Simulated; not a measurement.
Start from `C=C([SiH3])BC` and change one atom or group to get `BOC(=C)[SiH3]`.

PBE0-D4/def2-TZVP geometries, multiplicity 1. Each molecule was computed in one conformer, which needn't be the lowest.

| property | `C=C([SiH3])BC` |
| --- | --- |
| size of the dipole moment (B3LYP/def2-TZVPP) / D | 0.60 |
| size of the dipole moment (ωB97M-V/def2-TZVPP) / D | 0.62 |
| HOMO–LUMO gap (PBE0/def2-TZVPP) / eV | 6.34 |
| HOMO energy (ωB97M-V/def2-TZVPP) / eV | -10.43 |
| HOMO–LUMO gap (B3LYP/def2-TZVPP) / eV | 5.97 |
| HOMO energy (PBE0/def2-TZVPP) / eV | -8.20 |

Question: Give the same properties after the change, and the shifts. (Estimate.)

Answer: the program gave:
```tsv
property	`BOC(=C)[SiH3]`	shift
size of the dipole moment (B3LYP/def2-TZVPP) / D	0.82	0.22
size of the dipole moment (ωB97M-V/def2-TZVPP) / D	0.81	0.19
HOMO–LUMO gap (PBE0/def2-TZVPP) / eV	6.68	0.34
HOMO energy (ωB97M-V/def2-TZVPP) / eV	-9.85	0.58
HOMO–LUMO gap (B3LYP/def2-TZVPP) / eV	6.23	0.26
HOMO energy (PBE0/def2-TZVPP) / eV	-7.64	0.56
```

With PBE0 the HOMO rises by 0.56 eV and the LUMO rises by 0.89 eV, so the gap widens by about 0.33 eV. PBE moves the HOMO by 0.33 eV and ωB97M-V by 0.58 eV. Dipoles are sizes alone; their direction can turn.

B3LYP here is the variant with VWN-RPA as its local correlation; programs differ in this.

Positive LUMOs are unbound, so they and the gaps depend on the basis.

Wall times of runs on species here (12 to 14 atoms): PBE0-D4/def2-TZVPP single point (2 runs), 2.8 to 6 s each; wB97M-V/def2-TZVPP single point (2 runs), 9 to 23 s each; PBE0-D4/def2-TZVP relaxation (2 runs), 23 to 48 s each. They ran on 4 threads of AMD EPYC 7B13 or Arm Neoverse N1. The hosts were shared, and the program was a development build.
